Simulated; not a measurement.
A set of 12 reactions (redistribution), with CCSD(T)/CBS values in kJ/mol:

```csv
reaction,ΔE
`F[SiH2]N[SiH2][SiH3]` + `OB(F)F` → `F[SiH2]N[SiH3]` + `FB(F)O[SiH3]`,-89.9
`[CH3][Ge]([F])([F])[F]` + `[OH][Ga]([OH])[Br]` → `[F][Ge]([F])([F])[Br]` + `[CH3][Ga]([OH])[OH]`,75.5
`[CH3][Ge]([F])([F])[F]` + `ClC1(Br)O[SiH2]1` → `[CH3][Ge]([F])([F])[Br]` + `FC1(Cl)O[SiH2]1`,-2.6
`[SiH3]B[SiH2]Cl` + `FC(F)(F)[SiH3]` → `[SiH3]B[SiH3]` + `FC(F)(F)[SiH2]Cl`,5.1
`ClBB[SeH]` + `N[SiH2]CF` → `N[SiH2]CBCl` + `FB[SeH]`,-275.5
`[SiH3]B[SiH2]Cl` + `NC1O[SiH2]1` → `NB[SiH2]Cl` + `[SiH3]C1O[SiH2]1`,-205.2
`[SiH3]B[SiH2]Cl` + `[SiH3][CH2][InH2]` → `[SiH3]B[CH2][InH2]` + `[SiH3][SiH2]Cl`,-79.2
`[BH2][AlH][SbH2]` + `NB([SiH3])C[SiH3]` → `N[B]([SiH3])[SbH2]` + `[BH2][AlH][CH2][SiH3]`,56.4
`[AlH2][O][SnH2][SiH3]` + `[SiH3]CS` → `[SiH3][SnH2][SiH3]` + `[AlH2][O]CS`,62.7
`[Cl][GeH3]` + `BC([SiH3])[SiH2]F` → `B[CH]([SiH3])[GeH3]` + `F[SiH2]Cl`,-18.0
`C[SiH](O)[SiH2]O` + `[NH2][GeH2][CH2]Cl` → `C[SiH](O)[SiH3]` + `[NH2][GeH]([OH])[CH2]Cl`,33.9
`[SiH3][GaH][SH]` + `B/C=C\[SiH](N)F` → `B/C=[CH]\[GaH][SiH3]` + `N[SiH](F)S`,33.1
```

Program: an electronic-structure code. Geometries: PBE0-D4/def2-TZVP. ΔE: electronic, gas phase. CBS: MP2 limit from def2 TZ/QZ plus the TZ coupled-cluster correction, frozen cores. This one scheme is used for every species. Double bonds are as drawn, so ΔE can hold a change between cis and trans. Functionals use def2-TZVPP. B3LYP here is the variant with VWN-RPA as its local correlation; programs differ in this. def2 core potentials past Kr. For Br, Ga, Ge, In, Sb, Se, Sn outer-core shells are correlated without core-valence functions, which leaves a few kJ/mol of doubt a bond. Scalar relativity is left out up to krypton. Each species was taken in one conformer, which may not be the lowest. Close contacts that the SMILES don't draw, and that count in the energies: S···Al 2.54 Å in `[AlH2][O]CS`.

(1) Give the mean, mean absolute and largest difference (level minus CCSD(T)/CBS, kJ/mol) for: PBE-D4, r2SCAN-D4, PBE0-D4, B3LYP-D4, ωB97X-V, B2PLYP, PBE0, B3LYP, HF/def2-TZVPP, MP2/def2-TZVPP, CCSD/def2-TZVPP, CCSD(T)/def2-TZVPP, SCS-MP2/def2-QZVPP, CCSD/CBS(def2). (Best estimate.)

The largest T1 diagnostic in the set is 0.014, for `N[B]([SiH3])[SbH2]` (customary mark 0.02).

CCSD(T)/CBS is a level of theory with its own doubt, and the functionals carry their triple-zeta basis error, so these figures describe this set and don't rank the functionals.

## Answers

(1) Computed: 
```json
{"level": "PBE-D4", "mean": "0.5", "mean absolute": "11.0", "largest": "-31.1"}
{"level": "r2SCAN-D4", "mean": "-0.9", "mean absolute": "5.7", "largest": "-19.2"}
{"level": "PBE0-D4", "mean": "0.3", "mean absolute": "8.3", "largest": "-28.2"}
{"level": "B3LYP-D4", "mean": "1.9", "mean absolute": "5.1", "largest": "-9.6"}
{"level": "ωB97X-V", "mean": "1.7", "mean absolute": "5.3", "largest": "13.6"}
{"level": "B2PLYP", "mean": "1.3", "mean absolute": "3.2", "largest": "11.4"}
{"level": "PBE0", "mean": "0.6", "mean absolute": "8.2", "largest": "-28.0"}
{"level": "B3LYP", "mean": "2.8", "mean absolute": "6.4", "largest": "15.8"}
{"level": "HF/def2-TZVPP", "mean": "6.5", "mean absolute": "14.7", "largest": "50.7"}
{"level": "MP2/def2-TZVPP", "mean": "-2.2", "mean absolute": "4.5", "largest": "-16.3"}
{"level": "CCSD/def2-TZVPP", "mean": "1.3", "mean absolute": "3.1", "largest": "14.2"}
{"level": "CCSD(T)/def2-TZVPP", "mean": "0.0", "mean absolute": "1.9", "largest": "5.6"}
{"level": "SCS-MP2/def2-QZVPP", "mean": "0.4", "mean absolute": "5.1", "largest": "-13.2"}
{"level": "CCSD/CBS(def2)", "mean": "1.2", "mean absolute": "2.3", "largest": "8.6"}
```

Wall times of runs on species here (5 to 15 atoms): PBE-D4/def2-TZVPP single point (45 runs), 0.7 to 6.5 s each on 2 to 4 threads, plus one NVIDIA H100 GPU for one of the runs; B3LYP-D4/def2-TZVPP single point (45 runs), 1.1 to 11 s each on 2 to 4 threads, plus one NVIDIA H100 GPU for one of the runs; wB97X-V/def2-TZVPP single point (45 runs), 1.9 to 17 s each on 2 to 4 threads, plus one NVIDIA H100 GPU for one of the runs; CCSD(T)/def2-QZVPP single point (3 runs), 13 to 68 s each on 2 to 4 threads, plus one NVIDIA H100 GPU for 2 of the runs; PBE0-D4/def2-TZVP relaxation (45 runs), 4.6 s to 3.3 min each on 2 to 4 threads, plus one NVIDIA H100 GPU for 3 of the runs; PBE0-D4/def2-TZVP vibrational analysis (36 runs), 14 s to 5.2 min each on 2 to 4 threads, plus one NVIDIA H100 GPU for one of the runs. They ran on various AMD EPYC, Arm Neoverse and Intel Xeon processors (where recorded). Some hosts and some GPUs were shared, and the program was a development build.
